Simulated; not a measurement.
Reactions of `CB[TeH]`.

Isolated molecules relaxed with PBE0-D4/def2-TZVP; ΔE leaves out vibrations. CCSD(T)/CBS is the MP2 limit (def2-TZVPP, def2-QZVPP) plus CCSD(T) − MP2 in def2-TZVPP, frozen cores. This one scheme is used for every species. DFT in def2-TZVPP. Elements past krypton have def2 core potentials. For Ga, Ge, Hf, In, Te outer-core shells are correlated without core-valence functions, which leaves a few kJ/mol of doubt a bond. Scalar relativity is left out up to krypton. Each species was taken in one conformer, which may not be the lowest. Close contacts that the SMILES don't draw, and that count in the energies: S···Al 2.52 Å in `[CH3][Al]([CH3])[CH2]S`; S···B 2.15 Å in `CBCS`.

| reaction | CCSD(T)/CBS(def2) (eV) |
| --- | --- |
| `CB[TeH]` + `[CH3][Al]([CH3])[CH2]S` → `[CH3][Al]([CH3])[TeH]` + `CBCS` | ? |
| `CB[TeH]` + `[NH2][AlH][CH2][SiH3]` → `[SiH3][CH2][AlH][TeH]` + `CBN` | -0.94 |
| `CB[TeH]` + `[AlH2][InH][Cl]` → `CB[Te][AlH2]` + `[Cl][InH2]` | ? |
| `CB[TeH]` + `CC(=O)O` → `CBOC(C)=O` + H₂Te | ? |
| `CB[TeH]` + `[CH3][GaH2]` → `C[BH][GaH][CH3]` + H₂Te | 0.99 |
| `CB[TeH]` + `C[S][GeH]([NH2])[F]` → `CSB[TeH]` + `[CH3][GeH]([NH2])[F]` | -0.33 |
| `CB[TeH]` + `O=CC1(O)CC1` → `O=CB[TeH]` + `CC1(O)CC1` | 0.58 |
| `CB[TeH]` + `[OH][Hf]([OH])([OH])[Cl]` → `ClB[TeH]` + `[CH3][Hf]([OH])([OH])[OH]` | 1.36 |
| `CB[TeH]` + `CC(=O)[SiH2]N` → `CBC(C)=O` + `N[SiH2][TeH]` | -0.03 |
| `CB[TeH]` + `N[SiH3]` → `CBN[SiH3]` + H₂Te | -0.57 |

(1) Fill in the missing values. (Best estimate.)

Largest T1 diagnostic: 0.017, for `CBC(C)=O`.

## Answers

(1) Computed: `CB[TeH]` + `[CH3][Al]([CH3])[CH2]S` → `[CH3][Al]([CH3])[TeH]` + `CBCS`: -0.63 eV; `CB[TeH]` + `[AlH2][InH][Cl]` → `CB[Te][AlH2]` + `[Cl][InH2]`: -0.58 eV; `CB[TeH]` + `CC(=O)O` → `CBOC(C)=O` + H₂Te: -0.34 eV.

Wall-clock times of runs on species here (3 to 14 atoms): PBE0-D4/def2-TZVPP single point (29 runs), 0.25 to 7.5 s each on 2 to 4 threads; CCSD(T)/def2-TZVPP single point (29 runs), 0.75 s to 14 min each on 2 to 4 threads, plus one NVIDIA H100 GPU for one of the runs. They ran on various AMD EPYC, Arm Neoverse and Intel Xeon processors (where recorded). Some hosts and some GPUs were shared, so the times are rough. The program was a development build.
